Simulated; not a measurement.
Ni2+, configuration [Ne] 3s2 3p4 3d8 4s2 (not the ground configuration). Calculated with a radial shooting solver on a logarithmic mesh with Libxc functionals: scalar-relativistic Kohn-Sham, PBEsol, spin-polarised, spherical densities, point nucleus; open shells are filled with parallel spins first.

Local quantities along the radius. ELF = 1/(1 + alpha^2) is the electron localisation function; alpha = (tau - tau_W)/tau_unif compares the Pauli kinetic energy density with that of the uniform gas (summed over spins); -r V(r) is the screened charge that the Kohn-Sham potential of spin up presents (atomic units); s = |grad rho|/(2 (3 pi^2)^(1/3) rho^(4/3)) is the reduced gradient; 4 pi r^2 rho is in e/bohr. tau is taken from the large components.

r (bohr),ELF,alpha,-r V(r),s,4 pi r^2 rho
0.002035,1.000,0.01626,27.81,0.5011,0.7925
0.002332,1.000,0.01637,27.78,0.4874,1.017
0.00265,1.000,0.01655,27.75,0.4768,1.284
0.003037,1.000,0.01683,27.70,0.4675,1.640
0.003451,1.000,0.01720,27.66,0.4607,2.058
0.003923,1.000,0.01767,27.61,0.4555,2.575
0.004494,1.000,0.01832,27.55,0.4517,3.255
0.005108,1.000,0.01909,27.48,0.4497,4.041
0.005852,1.000,0.02010,27.41,0.4493,5.058
0.006651,1.000,0.02129,27.32,0.4505,6.214
0.00762,0.999,0.02286,27.22,0.4534,7.682
0.00866,0.999,0.02472,27.11,0.4578,9.312
0.009843,0.999,0.02704,26.98,0.4640,11.20
0.01128,0.999,0.03018,26.84,0.4727,13.49
0.01282,0.999,0.03399,26.68,0.4830,15.91
0.01468,0.998,0.03928,26.48,0.4965,18.71
0.01669,0.998,0.04591,26.28,0.5120,21.50
0.01897,0.997,0.05482,26.05,0.5306,24.35
0.02173,0.995,0.06796,25.78,0.5541,27.28
0.0247,0.993,0.08551,25.50,0.5801,29.78
0.0283,0.987,0.1127,25.16,0.6123,31.95
0.03216,0.978,0.1511,24.81,0.6470,33.34
0.03655,0.958,0.2091,24.43,0.6851,33.94
0.04188,0.915,0.3054,23.98,0.7270,33.64
0.0476,0.833,0.4473,23.51,0.7624,32.54
0.05453,0.686,0.6768,22.97,0.7847,30.73
0.06198,0.511,0.9778,22.42,0.7748,28.82
0.071,0.357,1.341,21.78,0.7122,27.12
0.0807,0.284,1.587,21.13,0.6004,26.37
0.09172,0.283,1.590,20.45,0.4646,26.84
0.1051,0.360,1.334,19.69,0.3472,28.77
0.1194,0.493,1.015,18.93,0.2944,31.63
0.1368,0.646,0.7404,18.08,0.2985,34.98
0.1555,0.750,0.5772,17.23,0.3422,37.41
0.1768,0.804,0.4939,16.35,0.4103,38.17
0.2025,0.812,0.4810,15.39,0.5007,36.52
0.2302,0.767,0.5518,14.46,0.5963,32.73
0.2637,0.628,0.7695,13.45,0.6915,27.25
0.2997,0.417,1.183,12.49,0.7323,22.08
0.3433,0.246,1.751,11.47,0.6506,18.06
0.3902,0.215,1.913,10.54,0.4583,16.43
0.4435,0.303,1.517,9.656,0.2932,16.75
0.5081,0.493,1.015,8.713,0.2496,18.17
0.5775,0.645,0.7417,7.838,0.2990,19.23
0.6617,0.720,0.6242,6.952,0.3940,18.99
0.752,0.725,0.6163,6.182,0.5021,17.17
0.8547,0.678,0.6888,5.493,0.6233,14.21
0.9792,0.570,0.8677,4.856,0.7629,10.63
1.113,0.426,1.161,4.344,0.8906,7.573
1.275,0.282,1.597,3.888,0.9882,5.105
1.449,0.208,1.953,3.542,1.012,3.565
1.647,0.205,1.969,3.277,0.9906,2.600
1.887,0.285,1.584,3.071,1.008,1.936
2.145,0.439,1.130,2.923,1.135,1.454
2.457,0.630,0.7669,2.782,1.427,1.002
2.793,0.762,0.5582,2.643,1.891,0.6330
3.199,0.840,0.4365,2.505,2.677,0.3352
3.636,0.872,0.3825,2.424,3.882,0.1571
4.133,0.879,0.3718,2.373,5.945,0.06181
4.735,0.856,0.4096,2.297,10.05,0.01837
5.382,0.791,0.5133,2.208,17.75,0.004613
6.166,0.632,0.7629,2.123,35.56,0.0007965
7.008,0.373,1.297,2.067,75.26,0.0001127

On this mesh the ELF has minima near r = 0.092, 0.39, 1.6 bohr, which separate the shells, and maxima near 0.20 (0.81), 0.75 (0.72), 4.1 (0.88).

Time and hardware: the run behind this took 0.23 s of wall time on one thread (processor not recorded).
